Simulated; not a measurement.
## Worked example: Si(CH3)3(OH) + Si3H8O2 → Si(CH3)2(OH)(SiH3) + CH8O2Si2

Species: Si(CH3)3(OH) (trimethylsilanol), singlet; Si3H8O2 `O[SiH]([SiH3])O[SiH3]`, singlet; Si(CH3)2(OH)(SiH3), singlet; CH8O2Si2 `C[SiH](O)O[SiH3]`, singlet. The partners trade CH3 for SiH3; both sit on Si, so the bond types are kept.

Shapes, held fixed at every level: PBE0-D4/def2-TZVP. Flexible molecules stand in one conformer, not always the lowest. Programs: an electronic-structure code. Electronic energies: no zero-point or thermal term.

At CCSD(T)/CBS estimate; 1 Eh = 2625.50 kJ/mol:

| species | energy (Eh) |
| --- | --- |
| Si(CH3)3(OH) | -484.528115 |
| Si3H8O2 | -1022.524131 |
| Si(CH3)2(OH)(SiH3) | -735.526512 |
| CH8O2Si2 | -771.529911 |

Q: Work out ΔE of the reaction at this level.

A: 
1. Products less reactants: (-735.526512) + (-771.529911) − [(-484.528115) + (-1022.524131)] = -0.004177 Eh = -11.0 kJ/mol.

Other levels give -12.4 (HF/def2-TZVPP) to -11.0 kJ/mol (wB97X-V/def2-TZVPP). No measured value is set beside it here. The CBS estimate extrapolates MP2 from def2-TZVPP and def2-QZVPP and adds CCSD(T) − MP2 in the triple-zeta set, cores frozen.

Run times: 26 of the runs behind this (inputs of 13 to 15 atoms) took 1.9 s to 2.1 min of wall time each (median 8.3 s), on 2 threads of AMD EPYC 7R13 (where recorded), plus one NVIDIA H100 GPU for 16 of the runs. Some hosts and some GPUs were shared, and the program was a development build.
